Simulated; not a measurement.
## Energy profile

The step: C₃H₉ClSi (C[Si](C)(C)Cl) + NH₃ + HF → C₃H₉FSi (C[Si](C)(C)F) + HCl + NH₃; bonds formed: Si1–F7, Cl2–H8, H6–N9; bonds broken: Si1–Cl2, H6–F7, H8–N9 (atoms numbered as in the saddle structure below).

```json
{"atom": "Si1", "x (Å)": "-0.5759", "y (Å)": "0.1550", "z (Å)": "0.1108"}
{"atom": "Cl2", "x (Å)": "1.4569", "y (Å)": "1.5121", "z (Å)": "-0.0021"}
{"atom": "C3", "x (Å)": "-1.7490", "y (Å)": "-0.1939", "z (Å)": "-1.3213"}
{"atom": "C4", "x (Å)": "-1.3236", "y (Å)": "1.8003", "z (Å)": "0.7100"}
{"atom": "C5", "x (Å)": "-0.7064", "y (Å)": "-0.8888", "z (Å)": "1.6665"}
{"atom": "H6", "x (Å)": "2.0260", "y (Å)": "-1.1279", "z (Å)": "-0.8115"}
{"atom": "F7", "x (Å)": "0.5685", "y (Å)": "-1.0295", "z (Å)": "-0.6207"}
{"atom": "H8", "x (Å)": "2.8225", "y (Å)": "0.2265", "z (Å)": "-0.5409"}
{"atom": "N9", "x (Å)": "3.0347", "y (Å)": "-0.7733", "z (Å)": "-0.8438"}
{"atom": "H10", "x (Å)": "-1.7827", "y (Å)": "-1.2510", "z (Å)": "-1.5889"}
{"atom": "H11", "x (Å)": "-1.4098", "y (Å)": "0.3589", "z (Å)": "-2.2040"}
{"atom": "H12", "x (Å)": "-2.7579", "y (Å)": "0.1567", "z (Å)": "-1.0921"}
{"atom": "H13", "x (Å)": "-2.3739", "y (Å)": "1.6110", "z (Å)": "0.9645"}
{"atom": "H14", "x (Å)": "-0.8190", "y (Å)": "2.1932", "z (Å)": "1.5948"}
{"atom": "H15", "x (Å)": "-1.2978", "y (Å)": "2.5725", "z (Å)": "-0.0626"}
{"atom": "H16", "x (Å)": "-0.6820", "y (Å)": "-1.9592", "z (Å)": "1.4561"}
{"atom": "H17", "x (Å)": "-1.6229", "y (Å)": "-0.6505", "z (Å)": "2.2116"}
{"atom": "H18", "x (Å)": "0.1316", "y (Å)": "-0.6545", "z (Å)": "2.3309"}
{"atom": "H19", "x (Å)": "3.6342", "y (Å)": "-1.2488", "z (Å)": "-0.1800"}
{"atom": "H20", "x (Å)": "3.4265", "y (Å)": "-0.8087", "z (Å)": "-1.7774"}
```

Electronic energies by CCSD(T) at an estimated basis limit (MP2 extrapolated from triple and quadruple zeta, plus CCSD(T) − MP2 in triple zeta), on PBE0-D4/def2-TZVP structures; C$_{3}$H$_{13}$ClFNSi, closed shell; no counterpoise correction. Program: an electronic-structure code. Basis: def2-TZVPP and def2-QZVPP. Cores are frozen in the correlated methods. Extrapolation: Hartree–Fock as exp(−7.88 √X), correlation as X^−2.97.

**Question.** Give the profile in kcal/mol, counted from the separated reactants. (An estimate is asked for; the value comes from the calculation.)

**Answer.** By the calculation:
```csv
point,kcal/mol
"separated: C$_{3}$H$_{9}$ClSi (linked as [CH3][Si]([CH3])([CH3])[Cl]; Si1, Cl2, C3, C4, C5, H10, H11, H12, H13, H14, H15, H16, H17, H18; singlet) + HF (H6, F7; singlet) + NH$_{3}$ (H8, N9, H19, H20; singlet)",0.00
start structure,-17.57
saddle,4.64
end structure,-21.61
"separated: C$_{3}$H$_{9}$FSi (linked as [CH3][Si]([CH3])([CH3])[F]; Si1, C3, C4, C5, F7, H10, H11, H12, H13, H14, H15, H16, H17, H18; singlet) + HCl (Cl2, H8; singlet) + NH$_{3}$ (H6, N9, H19, H20; singlet)",-8.19
```

The T1 diagnostic stays at or below 0.010.

For scale, one of the runs: CCSD(T)/def2-TZVPP, 421 basis functions, launched by `dft run in.yaml --threads 4 --pin off --events-out ev --progress --plain --max-ram 66560MiB --backend cuda --devices 0, --max-vram 37GiB`. The run took 39 s on 4 CPU threads of an AMD EPYC 7R13 and a share of one NVIDIA H100 (shared host), with 1 GiB of host memory at its peak.
